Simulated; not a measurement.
The numbers below are computed, except where a source is named.
La+, configuration [Kr] 4d10 5s2 5p5 5d2 6s1 (not the ground configuration). Code: a radial shooting solver on a logarithmic mesh with Libxc functionals. Model: scalar-relativistic Kohn-Sham, r2SCAN, spin-unpolarised, spherical densities, finite nucleus; meta-GGA in the generalised Kohn-Sham scheme; Fermi nuclear charge, rms radius 4.855 fm.

Normalised radial functions P(r) = r R(r), r in bohr:

| r | 4d | 5s | 6s |
|---|---|---|---|
| 0.004679 | 0.0003 | 0.1062 | 0.0394 |
| 0.006342 | 0.0008 | 0.1250 | 0.0464 |
| 0.008595 | 0.0019 | 0.1404 | 0.0521 |
| 0.01165 | 0.0043 | 0.1463 | 0.0543 |
| 0.01579 | 0.0096 | 0.1343 | 0.0498 |
| 0.0214 | 0.0210 | 0.0945 | 0.0350 |
| 0.029 | 0.0447 | 0.0200 | 0.0074 |
| 0.0393 | 0.0911 | -0.0845 | -0.0314 |
| 0.05326 | 0.1746 | -0.1896 | -0.0704 |
| 0.07218 | 0.3082 | -0.2355 | -0.0873 |
| 0.09783 | 0.4869 | -0.1532 | -0.0565 |
| 0.1326 | 0.6583 | 0.0681 | 0.0258 |
| 0.1797 | 0.7028 | 0.3009 | 0.1118 |
| 0.2435 | 0.4684 | 0.3055 | 0.1119 |
| 0.33 | -0.0968 | -0.0333 | -0.0159 |
| 0.4473 | -0.7983 | -0.4464 | -0.1667 |
| 0.6062 | -1.2403 | -0.4316 | -0.1477 |
| 0.8215 | -1.1601 | 0.1426 | 0.0798 |
| 1.113 | -0.7229 | 0.7783 | 0.2853 |
| 1.509 | -0.3010 | 0.9418 | 0.2107 |
| 2.045 | -0.0794 | 0.6329 | -0.1340 |
| 2.772 | -0.0117 | 0.2524 | -0.4778 |
| 3.756 | -0.0008 | 0.0565 | -0.5855 |
| 5.091 | 0.0000 | 0.0067 | -0.4217 |
| 6.899 | 0.0000 | 0.0003 | -0.1774 |
| 9.35 | 0.0000 | 0.0000 | -0.0400 |
| 12.67 | 0.0000 | 0.0000 | -0.0043 |

4d: eigenvalue -114.35 eV, 1 radial node at r = 0.316 bohr, <r> = 0.767 bohr, 90 % of the charge inside 1.15 bohr. 5s: eigenvalue -47.727 eV, 4 radial nodes at r = 0.0309, 0.122, 0.323, 0.773 bohr, <r> = 1.55 bohr, 90 % of the charge inside 2.23 bohr. 6s: eigenvalue -8.623 eV, 5 radial nodes at r = 0.0309, 0.122, 0.321, 0.750, 1.84 bohr, <r> = 3.99 bohr, 90 % of the charge inside 5.72 bohr.

Time and hardware: the run behind this needed 0.1 s on one thread (processor not recorded).
